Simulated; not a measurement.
C₆HCoO₄⁻, that is Co(CCH)(CO)4 with one electron more. The state is a doublet with charge -1. Geometry PBE-D4/def2-SVP, that of the neutral singlet; atoms count from 1.

```xyz
12

Co    0.068    0.517   -0.091
C    -0.176   -1.335    0.236
C    -0.334   -2.537    0.447
H    -0.473   -3.593    0.634
C     0.297    2.255   -0.399
O     0.446    3.381   -0.599
C    -1.559    0.654    0.670
O    -2.601    0.677    1.164
C     0.178   -0.014   -1.809
O     0.239   -0.414   -2.889
C     1.505    0.304    0.975
O     2.409    0.105    1.663
```

The highest occupied level of the charge -1 doublet lies above zero (up to 0.53 eV). By energy differences its removal costs 0.50 eV (vertical, to the charge 0 singlet, at PBE0-D4/def2-TZVP); self-interaction error and the lack of diffuse functions both raise the level.

Question: Estimate the Mulliken populations from the PBE0/def2-TZVP orbitals of the program.

Answer: 
```json
{"atom": "Co1", "charge (e)": "0.20", "spin (α − β)": "0.88", "d electrons": "7.86"}
{"atom": "C2", "charge (e)": "0.03", "spin (α − β)": "0.14", "d electrons": "–"}
{"atom": "C3", "charge (e)": "-0.39", "spin (α − β)": "-0.06", "d electrons": "–"}
{"atom": "H4", "charge (e)": "0.08", "spin (α − β)": "0.02", "d electrons": "–"}
{"atom": "C5", "charge (e)": "0.00", "spin (α − β)": "0.10", "d electrons": "–"}
{"atom": "O6", "charge (e)": "-0.14", "spin (α − β)": "-0.06", "d electrons": "–"}
{"atom": "C7", "charge (e)": "-0.12", "spin (α − β)": "0.03", "d electrons": "–"}
{"atom": "O8", "charge (e)": "-0.14", "spin (α − β)": "-0.04", "d electrons": "–"}
{"atom": "C9", "charge (e)": "-0.12", "spin (α − β)": "0.03", "d electrons": "–"}
{"atom": "O10", "charge (e)": "-0.14", "spin (α − β)": "-0.04", "d electrons": "–"}
{"atom": "C11", "charge (e)": "-0.12", "spin (α − β)": "0.03", "d electrons": "–"}
{"atom": "O12", "charge (e)": "-0.14", "spin (α − β)": "-0.04", "d electrons": "–"}
```
Mulliken values and Mayer orders depend strongly on the basis.

Question: Where does the spin sit?

Answer: Summed by element: Co 0.88, C 0.28, H 0.02, O -0.17, of 1 unpaired in all. Largest on single atoms: Co1 0.88, C2 0.14, C5 0.10.

Question: And the Mayer bond orders between bonded heavy atoms (over 0.3)?

Answer: Co1–C2 0.62 (1.90 Å); Co1–C5 0.89 (1.78 Å); Co1–C7 0.88 (1.80 Å); Co1–C9 0.88 (1.80 Å); Co1–C11 0.88 (1.80 Å); C2–C3 2.43 (1.23 Å); C5–O6 2.18 (1.15 Å); C7–O8 2.21 (1.15 Å); C9–O10 2.21 (1.15 Å); C11–O12 2.21 (1.15 Å).
